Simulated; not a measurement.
Task: The mean radii <r> (bohr) of the occupied orbitals of an atom or ion are listed with their occupations. Calculated with a radial shooting solver on a logarithmic mesh with Libxc functionals: Dirac Kohn-Sham, LB94 model potential, spin-unpolarised, spherical densities, finite nucleus; Fermi nuclear charge, rms radius of each element as measured or else 0.836 A^(1/3) + 0.57 fm.

| orbital | occ. | <r> |
|---|---|---|
| 1s1/2 | 2 | 0.01479 |
| 2s1/2 | 2 | 0.06139 |
| 2p1/2 | 2 | 0.04999 |
| 2p3/2 | 4 | 0.05956 |
| 3s1/2 | 2 | 0.1596 |
| 3p1/2 | 2 | 0.1503 |
| 3p3/2 | 4 | 0.1676 |
| 3d3/2 | 4 | 0.1450 |
| 3d5/2 | 6 | 0.1502 |
| 4s1/2 | 2 | 0.3503 |
| 4p1/2 | 2 | 0.3495 |
| 4p3/2 | 4 | 0.3851 |
| 4d3/2 | 4 | 0.3849 |
| 4d5/2 | 6 | 0.3958 |
| 4f5/2 | 6 | 0.3930 |
| 4f7/2 | 8 | 0.3987 |
| 5s1/2 | 2 | 0.7470 |
| 5p1/2 | 2 | 0.7846 |
| 5p3/2 | 4 | 0.8686 |
| 5d3/2 | 4 | 1.006 |
| 5d5/2 | 6 | 1.038 |
| 6s1/2 | 2 | 1.668 |
| 6p1/2 | 2 | 1.859 |
| 6p3/2 | 1 | 2.053 |

Name the element and its charge. Open shells, if any, fill j = l - 1/2 first.

Result: Z = 87, francium, charge +4: Fr4+ in [Hg] 6p3. The 1s radius gives Z: for a bare nucleus <r> = (2 gamma + 1)/(2Z) with gamma = sqrt(1 - (Z/c)^2), 0.01463 bohr for Z = 87, and screening makes it slightly larger (0.01479 here). The occupations add up to 83, and the charge is Z minus that.

Time and hardware: the calculation behind this needed 0.28 s (wall time) on one thread (processor not recorded).
